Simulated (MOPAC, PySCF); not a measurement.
C5H14IrP3, neutral singlet in the gas phase. The multiplicity was assumed; other spin states weren't computed. In the def2 sets core potentials replace the inner electrons of Ir.

Cartesian coordinates (Å):
```xyz
23

Ir    -0.0404    -0.1316    -0.4172
C      1.4387    -0.5020     0.8802
C     -1.3111    -0.3410     1.1174
C      1.4029    -0.5887     2.2688
C     -1.0497    -0.4439     2.4797
C      0.2322    -0.5477     3.0369
H      2.4654    -0.5564     0.4737
H     -2.3910    -0.2711     0.8912
H      2.3499    -0.7358     2.8065
H     -1.9017    -0.4846     3.1725
H      0.3207    -0.6356     4.1261
P      1.4883    -0.6317    -2.1417
H      1.2981    -1.7965    -2.9444
H      1.8227     0.2198    -3.2454
H      2.8279    -0.9082    -1.7404
P     -1.8830    -0.4588    -1.8520
H     -2.3041     0.4216    -2.9024
H     -1.9577    -1.6395    -2.6505
H     -3.1584    -0.5847    -1.2276
P      0.0598     2.1161    -0.5454
H      1.2053     2.7588     0.0027
H      0.0040     2.8768    -1.7557
H     -0.9188     2.8649     0.1670
```
Charge 0, multiplicity 1.

All levels are single points at this geometry (r2SCAN-D4/def2-SVP); Pople sets use spherical d functions. Orbital energies aren't observables, and empty levels follow the basis.

| level | HOMO (eV) | LUMO (eV) | gap (eV) | dipole (D) | vertical IE, Delta-SCF (eV) |
|---|---|---|---|---|---|
| B3LYP-D3(BJ)/def2-TZVP in PySCF | -4.90 | -1.57 | 3.33 | 4.27 | 6.43 |
| PBE-D3(BJ)/def2-TZVP in PySCF | -4.35 | -2.20 | 2.15 | 3.97 | 6.48 |
| TPSSh-D3(BJ)/def2-TZVP in PySCF | -4.62 | -1.75 | 2.88 | 4.18 | 6.40 |
| B3LYP/6-31G* (LANL2DZ on Ir) in PySCF | -4.62 | -1.24 | 3.38 | 4.19 | 6.23 |
| PBE/6-31G* (LANL2DZ on Ir) in PySCF | -4.08 | -1.89 | 2.19 | 3.94 | 6.28 |
| HF/6-31G* (LANL2DZ on Ir) in PySCF | -6.12 | 2.22 | 8.34 | 5.07 | – |
| PM6 in MOPAC | -7.34 | -2.29 | 5.05 | 5.22 | – |
| PM7 in MOPAC | -5.88 | 0.49 | 6.38 | 8.38 | – |
